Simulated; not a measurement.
PBE against PBE0 for TiI3, multiplicity 2. Each level is taken at its own relaxed geometries (where no basis is named, def2-TZVP with def2 ECPs; DFT functionals carry a dispersion term only where D3 is named).

The structure compared is the lowest at PBE0 among those that both levels reach and that pass the checks made (modes over 15 cm⁻¹, clear bonding, no singlet with degenerate open orbitals and, where defined, T1 under 0.022 for singlets or 0.03 for open shells and <S²> within 0.1 of the pure value). Its geometry at PBE0:

```xyz
4

Ti    -0.0002     0.0001     0.0002
I     -2.0652    -1.4945     0.1431
I     -0.1092     2.2101    -1.2738
I      2.1746    -0.7155     1.1304
```
Charge 0, spin multiplicity 2.

```tsv
quantity	PBE	PBE0	PBE − PBE0
mean I–Ti bond (Å)	2.562	2.553	+0.009
highest mode (cm⁻¹)	327	337	-10
harmonic zero-point energy (kcal/mol)	1.35	1.40	-0.05
```

The ab initio and DFT runs are unrestricted. Only some starts were tried; other isomers or loose complexes may lie lower. Modes are matched by rank, not by symmetry. 

PBE0 is itself an approximate functional, so these are differences between two approximations. Differences are taken before rounding.
Like structures have the same bonds, angles within 12° and torsions within 30°; open shells and d-metal species must also agree within 0.045 Å and 12 % in the top mode, and such a diatomic may not be both longer by over 0.015 Å and stiffer by over 3 % at one level, to screen out the grossest mismatches of electronic state.
Spin–orbit coupling is left out, which matters for heavy atoms. The multiplicity was held at 2; other spin states were not compared, and one may lie lower.
Bonds are judged by distance (1.2 times the sum of covalent radii, 1.32 for bridging hydrogen, 1.5 where pieces are held stiffly; atoms across a flat four-ring of two O, N, S or halogen bridges, and doubly bridged s-block atoms, are not joined).
